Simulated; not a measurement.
trans-NiCl2(NCMe)2 (C4H6Cl2N2Ni). The state is a triplet with charge 0. Geometry B3LYP-D4/def2-SVP; atoms count from 1.

```xyz
15

Ni    0.0041   -0.0004   -0.0005
Cl   -1.6290    0.8312    1.2625
N     0.0351    1.7400   -1.1043
C     0.0520    2.7150   -1.7184
C     0.0733    3.9458   -2.4921
H    -0.5445    3.8294   -3.3952
H     1.1044    4.1823   -2.7945
H    -0.3266    4.7759   -1.8907
Cl    1.6366   -0.8322   -1.2639
N    -0.0283   -1.7406    1.1037
C    -0.0498   -2.7152    1.7182
C    -0.0777   -3.9452    2.4929
H     0.6567   -3.8879    3.3104
H     0.1727   -4.8014    1.8488
H    -1.0790   -4.0969    2.9230
```

The name describes the singlet; other states may take another shape.

Question: Estimate the Mulliken populations from the PBE0/def2-TZVP orbitals of the program.

Answer: 
| atom | charge (e) | spin (α − β) | d electrons |
| --- | --- | --- | --- |
| Ni1 | 0.29 | 1.66 | 8.44 |
| Cl2 | -0.52 | 0.14 | – |
| N3 | 0.17 | 0.05 | – |
| C4 | -0.08 | -0.02 | – |
| C5 | -0.25 | 0.00 | – |
| H6 | 0.18 | 0.00 | – |
| H7 | 0.18 | 0.00 | – |
| H8 | 0.18 | 0.00 | – |
| Cl9 | -0.52 | 0.14 | – |
| N10 | 0.17 | 0.05 | – |
| C11 | -0.08 | -0.02 | – |
| C12 | -0.25 | 0.00 | – |
| H13 | 0.18 | 0.00 | – |
| H14 | 0.18 | 0.00 | – |
| H15 | 0.18 | 0.00 | – |
Mulliken values depend strongly on the basis.

Question: Where does the spin sit?

Answer: Summed by element: Ni 1.66, Cl 0.28, N 0.10, C -0.03, H 0.00, of 2 unpaired in all. Largest on single atoms: Ni1 1.66, Cl9 0.14, Cl2 0.14.

Question: And the Mayer bond orders between heavy atoms (over 0.3)?

Answer: Ni1–Cl2 0.90 (2.23 Å); Ni1–N3 0.49 (2.06 Å); Ni1–Cl9 0.90 (2.23 Å); Ni1–N10 0.49 (2.06 Å); N3–C4 2.67 (1.15 Å); C4–C5 0.98 (1.45 Å); N10–C11 2.67 (1.15 Å); C11–C12 0.98 (1.45 Å).
